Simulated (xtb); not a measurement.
Intended: F₃Te (SMILES F[Te+](F)F), charge +1, singlet, at a GFN2-xTB geometry, atoms displaced at random by about 0.06 Å a coordinate, GFN2-xTB in xtb 6.7.1.

xtb was given this input:
```
$ xtb mol.xyz --gfn 2 --chrg 1 --uhf 0 --ohess --iterations 3 --json

# file mol.xyz
4

Te    -0.19582276     0.12593350     0.26293175
F     -1.28647279    -1.13218028    -0.49287521
F      0.00117746     1.21519302    -1.23034678
F      1.48476572    -0.88279682    -0.17945589
```

What the program printed (banner, timings and long lists left out):

```
          :  Broyden damping             0.4000000          :
          :  net charge                          1          :
          :  unpaired electrons                  0          :
          ...................................................

 iter      E             dE          RMSdq      gap      omega  full diag
   1    -12.8687179 -0.128687E+02  0.186E+01    2.06       0.0  T
   2    -12.6258110  0.242907E+00  0.247E+01   11.52       1.0  T
   3    -15.0688790 -0.244307E+01  0.142E+01    8.56       1.0  T

   *** convergence criteria cannot be satisfied within 3 iterations ***

         #    Occupation            Energy/Eh            Energy/eV
      -------------------------------------------------------------
         1        2.0000           -1.1967384             -32.5649
       ...           ...                  ...                  ...
         7        2.0000           -0.9034163             -24.5832
         8        2.0000           -0.8955583             -24.3694
         9        2.0000           -0.8934885             -24.3131
        10        2.0000           -0.8865366             -24.1239
        11        2.0000           -0.8752435             -23.8166
        12        2.0000           -0.8746329             -23.8000
ERROR STOP

Error termination. Backtrace:
        13        2.0000           -0.8292337             -22.5646 (HOMO)
        14                         -0.5145190             -14.0008 (LUMO)
        15                         -0.4787618             -13.0278
        16                         -0.3740464             -10.1783
        17                         -0.1909032              -5.1947
        18                         -0.1810563              -4.9268
       ...                                ...                  ...
        21                          0.4991278              13.5820
      -------------------------------------------------------------
                  HL-Gap            0.3147146 Eh            8.5638 eV
             Fermi-level           -0.6718764 Eh          -18.2827 eV

########################################################################
[ERROR] Program stopped due to fatal error
-3- Single point calculation terminated
-2- xtb_calculator_singlepoint: Electronic structure method terminated
-1- scf: Self consistent charge iterator did not converge
########################################################################

abnormal termination of xtb
```

Find the mistake and give the fix.

--iterations 3 is too few SCF cycles. The run doesn't converge: `-1- scf: Self consistent charge iterator did not converge`. Mend: leave the default.
```diff
-$ xtb mol.xyz --gfn 2 --chrg 1 --uhf 0 --ohess --iterations 3 --json
+$ xtb mol.xyz --gfn 2 --chrg 1 --uhf 0 --ohess --json
```
The mended run converges to -16.74855 Eh.
